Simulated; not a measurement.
Polarisabilities and homonuclear dispersion coefficients (atomic units). Code: a radial shooting solver on a logarithmic mesh with Libxc functionals. Model: non-relativistic Kohn-Sham, LDA (Slater exchange, Perdew-Wang correlation), spin-polarised, spherical densities, point nucleus; open shells are filled with parallel spins first (spin-orbit coupling, left out, can overturn this in heavy ions). Response by self-consistent Sternheimer equations with the Hartree and adiabatic LDA kernel. For heavy and open-shell atoms this level of theory can miss by tens of per cent. "Uncoupled" leaves out the induced potential. Quadrupole and octupole values are given only where no p, d or f shell is open. The Sternheimer factor gamma scales a distant field gradient at the nucleus by 1 - gamma.

| species | configuration | alpha1 (bohr^3) | alpha1, uncoupled | alpha2 (bohr^5) | alpha3 (bohr^7) | C6 | C8 | Sternheimer gamma | recommended alpha1 |
|---|---|---|---|---|---|---|---|---|---|
| Bi | [Hg] 6p3 | 55.30 | 88.62 | - | - | 690.4 | - | - | 48 +/- 4 |
| Co3+ | [Ar] 3d6 | 1.837 | 2.264 | - | - | 4.437 | - | - | - |
| Sn3+ | [Kr] 4d10 5s1 | 9.904 | 15.15 | 26.02 | 152.9 | 38.92 | 636.5 | -17.8 | - |
| Po | [Hg] 6p4 | 48.56 | 79.77 | - | - | - | - | - | 44 +/- 4 |
| Tb+ | [Xe] 4f9 6s1 | 88.02 | 121.2 | - | - | 770.9 | - | - | - |
| Bk2+ | [Rn] 5f9 | 9.945 | 20.92 | - | - | 80.27 | - | - | - |
| U | [Rn] 5f3 6d1 7s2 | 223.5 | 464.9 | - | - | - | - | - | 129 +/- 17 |

Recommended values: Schwerdtfeger and Nagle, table of static dipole polarisabilities (2023 update), measured or computed.

Beside tabulated values, note that relativity, absent from the non-relativistic runs, is large for the heavy elements.

Time and hardware: 7 timed runs behind this took 1.7 to 5.9 s of wall time each (median 4.5 s), on one thread (processor not recorded).
